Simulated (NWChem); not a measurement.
System: AlNH₃F₃; SMILES of its parts N.[F][Al]([F])[F]

The following NWChem deck was run.

```
start job
memory heap 200 mb stack 900 mb global 1100 mb
geometry units angstroms noautosym nocenter noautoz
  Al     0.000000     0.000000     0.273042
  F     -0.381212     1.611466     0.570667
  F      1.586177    -0.475593     0.570667
  F     -1.204964    -1.135873     0.570667
  N      0.000000     0.000000    -1.747497
  H     -0.702624    -0.659324    -2.111923
  H      0.922304    -0.278828    -2.111923
  H     -0.219680     0.938152    -2.111923
end
basis spherical
  * library 6-31g*
end
dft
  xc pbe0
  iterations 150
end
property
  efieldgrad
end
task dft property
```

Excerpt of the output:

```
             Northwest Computational Chemistry Package (NWChem) 7.3.0
             --------------------------------------------------------

                             Geometry "geometry" -> ""
                             -------------------------

 Output coordinates in angstroms (scale by  1.889725989 to convert to a.u.)

  No.       Tag          Charge          X              Y              Z
 ---- ---------------- ---------- -------------- -------------- --------------
    1 Al                  13.0000     0.00000000     0.00000000     0.27304200
    2 F                    9.0000    -0.38121200     1.61146600     0.57066700
    3 F                    9.0000     1.58617700    -0.47559300     0.57066700
    4 F                    9.0000    -1.20496400    -1.13587300     0.57066700
    5 N                    7.0000     0.00000000     0.00000000    -1.74749700
    6 H                    1.0000    -0.70262400    -0.65932400    -2.11192300
    7 H                    1.0000     0.92230400    -0.27882800    -2.11192300
    8 H                    1.0000    -0.21968000     0.93815200    -2.11192300

 Effective nuclear repulsion energy (a.u.)     247.1843071821

                              NWChem Property Module
                              ----------------------

  itol2e modified to match energy
  convergence criterion.

                                 NWChem DFT Module
                                 -----------------

 Summary of "ao basis" -> "ao basis" (spherical)
 ------------------------------------------------------------------------------
       Tag                 Description            Shells   Functions and Types
 ---------------- ------------------------------  ------  ---------------------
 Al                          6-31g*                  8       18   4s3p1d
 F                           6-31g*                  6       14   3s2p1d
 N                           6-31g*                  6       14   3s2p1d
 H                           6-31g*                  2        2   2s

  itol2e modified to match energy
  convergence criterion.

[...]

          -----------------------
          Electric field gradient
          -----------------------

 1 a.u. = 0.324123 10**(16) esu/cm**3  ( or statvolts/cm**2 ) = 0.97174 10**(22) v/m**2

 ------------------------------------------------------------
   Atom      X         Y         Z
 ------------------------------------------------------------
    1 Al   0.00000   0.00000   0.51597
 ------------------------------------------------------------

 Electric field gradient in molecular frame (a.u.)
         XX             YY             ZZ             XY             XZ             YZ
 ------------------------------------------------------------------------------------------
        0.226152       0.226150      -0.452301       0.000000       0.000001      -0.000000

 Principal components (a.u.) and orientation
 of principal axis w.r.t. absolute frame                      Asymmetry parameter eta
 --------------------------------------------------------------------------------------
       -0.452301       0.226152       0.226150                       0.000004

       -0.000001       0.999868      -0.016265
        0.000001       0.016265       0.999868
        1.000000       0.000001      -0.000001

 ------------------------------------------------------------
   Atom      X         Y         Z
 ------------------------------------------------------------
    2 F   -0.72039   3.04523   1.07840
 ------------------------------------------------------------

 Electric field gradient in molecular frame (a.u.)
         XX             YY             ZZ             XY             XZ             YZ
 ------------------------------------------------------------------------------------------
        0.332377      -0.656271       0.323893       0.247741       0.029263      -0.123775

 Principal components (a.u.) and orientation
 of principal axis w.r.t. absolute frame                      Asymmetry parameter eta
 --------------------------------------------------------------------------------------
       -0.730223       0.390984       0.339239                       0.070861

       -0.228549       0.973133       0.027901
        0.966135       0.230246      -0.116495
        0.119789      -0.000331       0.992799

 ------------------------------------------------------------
   Atom      X         Y         Z
 ------------------------------------------------------------
    3 F    2.99744  -0.89874   1.07840
 ------------------------------------------------------------

 Electric field gradient in molecular frame (a.u.)
         XX             YY             ZZ             XY             XZ             YZ
 ------------------------------------------------------------------------------------------
       -0.623662       0.299766       0.323896       0.304226      -0.121823       0.036544

 Principal components (a.u.) and orientation
 of principal axis w.r.t. absolute frame                      Asymmetry parameter eta
 --------------------------------------------------------------------------------------
       -0.730225       0.390983       0.339242                       0.070857

        0.950972       0.287168      -0.114832
       -0.285137       0.957880       0.034097
        0.119787       0.000317       0.992800

 ------------------------------------------------------------
   Atom      X         Y         Z
 ------------------------------------------------------------
    4 F   -2.27705  -2.14649   1.07840
 ------------------------------------------------------------

[...]
```

Level: PBE0/6-31G* (spherical d). The geometry was optimised at PBE-D3(BJ)/def2-SVP. NWChem prints the field gradient with the sign opposite to the second derivative of the potential.
